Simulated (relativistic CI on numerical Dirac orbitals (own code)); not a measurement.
## Pa⁴⁶⁺: sensitivity of the levels to the model

Base calculation: Dirac-Coulomb-Breit CI, orbitals from a KLI potential per configuration, a model potential for QED, unscaled Slater integrals.

Configurations in the expansion (outside the closed core [Ar] 3d10): 4s2 4p6 4d9, 4s2 4p6 4d8 4f, 4s2 4p5 4d10, 4s2 4p5 4d9 4f, 4s 4p6 4d10, 4s 4p6 4d9 4f, 4s2 4p6 4d8 5s, 4s2 4p6 4d7 4f 5s, 4s2 4p6 4d8 5p, 4s2 4p6 4d8 5d, 4s2 4p5 4d9 5s. Double excitations out of closed p, d and f shells are left out; levels of such configurations are missing from the list, as are those of other unlisted configurations, and high levels can miss mixing partners.

Variants: (1) one mean potential for all configurations. Shifts of the energy above 4s2 4p6 4d9 2D_5/2, in cm⁻¹, for the lowest level and the first level of each name with at least 55 % of one term (blank where a level changes its place among those of its configuration and J or its character, or is not in the variant):

| Level | Base | Δ(1) |
| --- | --- | --- |
| 4s2 4p6 4d9 2D_5/2 | 0 | 0 |
| 4s2 4p6 4d9 2D_3/2 | 417457 | +17 |
| 4s2 4p6 4d8 4f 4I°_15/2 | 2348715 | -1578 |
| 4s2 4p6 4d8 4f 4H°_13/2 | 2372551 | -1569 |
| 4s2 4p6 4d8 4f 4F°_3/2 | 2603280 | -1606 |
| 4s2 4p6 4d8 4f 4I°_11/2 | 2657795 | -1597 |
| 4s2 4p6 4d8 4f 2K°_13/2 | 2683098 | -1597 |
| 4s2 4p6 4d8 4f 4I°_13/2 | 2767676 | -1634 |
| 4s2 4p6 4d8 4f 2I°_11/2 | 2773544 | -1575 |
| 4s2 4p6 4d8 4f 2K°_15/2 | 2796376 | -1635 |

At this charge energies of transitions that change n are usually good to better than 1 %, and those within a shell (Δn = 0) to a few per cent.

Ionisation energy from the two ground configurations alone: base 2549.66 eV. The NIST ASD value (theoretical) is 2550 eV.

LS names give the leading component of a level, which can be under half, so a name can repeat, a term be missing and a line seem to break the LS rules.

Of two timed runs behind this, the shorter took 0.8 s of wall time and the longer 1.2 s, on one thread of Arm Neoverse N1. The hosts were shared with other jobs, which can slow a run.
